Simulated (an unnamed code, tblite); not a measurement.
Removing and adding an electron: closo-2,3-C2B3 (C2H5B3). Charge 0, multiplicity 1. Geometry: PBE0-D4/def2-SVP. The unnamed code, gas phase; energy differences of separate SCF runs; the oxidised species was run as a doublet alone; the reduced species was run as a doublet alone.

```
atom    x (Å)    y (Å)    z (Å)
  C1  -0.6788  -0.5615   0.1548
  C2   0.5317  -0.0253  -0.7184
  B3   0.7792  -0.7855   0.5983
  B4  -0.7872   0.8266  -0.5835
  B5   0.1729   0.7907   0.7250
  H6  -1.4759  -1.3044   0.1303
  H7   1.0264  -0.1959  -1.6745
  H8   1.4898  -1.6123   1.0754
  H9  -1.5558   1.3547  -1.3251
 H10   0.4978   1.5131   1.6177
```

The xTB rows come from tblite.

Question: Estimate orbital energies and vertical ionisation energies and electron affinities at: GFN1-xTB; GFN2-xTB; PBE-D4/def2-TZVP; PBE-D4/def2-TZVPD; r2SCAN-D4/def2-TZVP; r2SCAN-D4/def2-TZVPD; PBE0-D4/def2-TZVP; PBE0-D4/def2-TZVPD.

Answer: 
```
               level  −HOMO (eV)  vertical IE (eV)  −LUMO (eV)  vertical EA (eV)  HOMO–LUMO gap (eV)  IE − EA (eV)                       remarks
            GFN1-xTB       10.53             13.80        6.35              3.21                4.18         10.59                             –
            GFN2-xTB        8.94             12.58        4.89              1.50                4.05         11.08                             –
    PBE-D4/def2-TZVP        6.12              9.32        1.36                 –                4.76             –                             –
   PBE-D4/def2-TZVPD        6.12                 –        1.40             -0.63                4.72             –  HOMO above zero (-1 doublet)
 r2SCAN-D4/def2-TZVP        6.26              9.17        1.12                 –                5.14             –                             –
r2SCAN-D4/def2-TZVPD        6.27                 –        1.15             -0.79                5.11             –  HOMO above zero (-1 doublet)
   PBE0-D4/def2-TZVP        7.14              9.27        0.41                 –                6.73             –                             –
  PBE0-D4/def2-TZVPD        7.14                 –        0.48             -0.75                6.67             –  HOMO above zero (-1 doublet)
```

   A HOMO above zero means that the electron is unbound at that level or that self-interaction error raises the level; the energy of removing that electron tells which. Raw xTB energy differences between charge states are shifted by several eV; the methods need an empirical correction for them. A negative affinity means that the extra electron isn't bound; its size then hangs on the basis.

Wall time of the runs with 10 atoms in the input: PBE-D4/def2-TZVP single point in the unnamed code (2 runs), 0.75 to 0.9 s each on 4 threads; PBE0-D4/def2-TZVP single point in the unnamed code (2 runs), 0.7 to 1.2 s each on 4 threads; r2SCAN-D4/def2-TZVP single point in the unnamed code (2 runs), 0.9 to 1.6 s each on 4 threads; PBE-D4/def2-TZVPD single point in the unnamed code (2 runs), 0.85 to 6.5 s each on 4 threads; PBE0-D4/def2-TZVPD single point in the unnamed code (2 runs), 0.95 to 8.5 s each on 4 threads; r2SCAN-D4/def2-TZVPD single point in the unnamed code (2 runs), 1.4 to 12 s each on 4 threads. They ran on AMD EPYC 9R45. The hosts were shared, so the times are rough. The unnamed code was a development build.
